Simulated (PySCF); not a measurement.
Simulated characterisation data

Theoretical values (PySCF): PBE0/pcSseg-1 with gauge-including orbitals, geometry from GFN2-xTB. A single conformation, gas phase, no relativistic terms, rapidly exchanging positions averaged.

δ = σ(ref) − σ, references computed at the same level: $^{1}$H and $^{13}$C vs TMS. Splittings of carbon signals by F and P are missing where no couplings were computed. Where no couplings were computed, multiplicities follow the n + 1 count of equivalent neighbours, and m marks all less simple cases (inequivalent or close neighbours, rings, F or P nearby). Shifts are as computed. Against solution values, carbons near 30 ppm lie about +3 ppm off and those near 130 ppm about +5 ppm. Of 1211 compounds with measured shifts, 218 miss one by over three times the rms of a fit or turn the order of signals round; such compounds aren't used in these exercises.

Compound 1 (C₇H₆F₃OP). $^{1}$H NMR (600 MHz, computed): δ 7.91 (m, 1H), 7.39 (m, 1H), 6.90 (m, 1H), 6.73 (m, 1H), 6.21 (m, 1H), 5.63 (m, 1H). $^{13}$C{$^{1}$H} NMR (computed): δ 153.5 (CH), 152.2 (C), 142.6 (CH), 141.3 (C), 134.8 (CH2), 126.0 (CH), 118.9 (CH). Structure: `InChI=1S/C7H6F3OP/c1-2-12(7(8,9)10)6-4-3-5-11-6/h2-5H,1H2`.

Compound 2 (C₅H₈F₃OP). $^{1}$H NMR (600 MHz, computed): δ 3.53 (m, 1H), 2.60 (m, 1H), 2.28 (m, 1H), 2.10 (m, 1H), 1.69 (m, 1H), 1.61 (m, 3H). $^{13}$C{$^{1}$H} NMR (computed): δ 134.4, 59.1, 38.3, 17.7, 12.1. Structure: SMILES C1[P@@](C)(=O)[C@H](C(F)(F)F)C1.

Of two timed runs behind this (PBE0/pcSseg-1 NMR shielding; inputs of 18 atoms), the shorter needed 42 s of wall time and the longer 54 s, on one thread of Arm Neoverse V2. The hosts were shared with other jobs.
